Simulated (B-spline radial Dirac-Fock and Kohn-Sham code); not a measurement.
**Pa⁸⁺: L2-M23M23 lines in intermediate coupling**

System: the Pa⁸⁺ ion, configuration [Xe] 4f14 5d10 6s2 6p3.

These are calculated numbers from a radial finite-basis atomic code; the model is Dirac-Fock (average of configuration) total-energy differences with a finite nucleus, the Breit interaction including its frequency dependence, and self-energy and vacuum-polarisation corrections. The two-hole levels come from diagonalising the Coulomb interaction among the jj configurations; intensities are independent-particle Coulomb rates. Kinetic energies are from the vacuum level. Electron correlation is not included. Open outer shells are spectators and are not coupled to the holes.

| kinetic energy (eV) | J | leading jj holes (weight) | leading LS term (weight) |
| --- | --- | --- | --- |
| 10064.1 | 0 | M2M2 (1.00) | ³P0 (0.65) |
| 10906.5 | 2 | M2M3 (1.00) | ¹D2 (0.68) |
| 10918.7 | 1 | M2M3 (1.00) | ³P1 (1.00) |
| 11724.5 | 0 | M3M3 (1.00) | ¹S0 (0.65) |
| 11748.8 | 2 | M3M3 (1.00) | ³P2 (0.68) |

The intensity is shared as follows: 10906.5 eV 48.5 %, 10064.1 eV 28.1 %, 10918.7 eV 22.4 %, 11724.5 eV 0.6 %, 11748.8 eV 0.4 %.

The strongest line, by its leading LS label ¹D2, lies at 10906.5 eV. The mean weight of the leading component is 1.00 in jj and 0.73 in LS coupling, so jj labels describe these levels better.
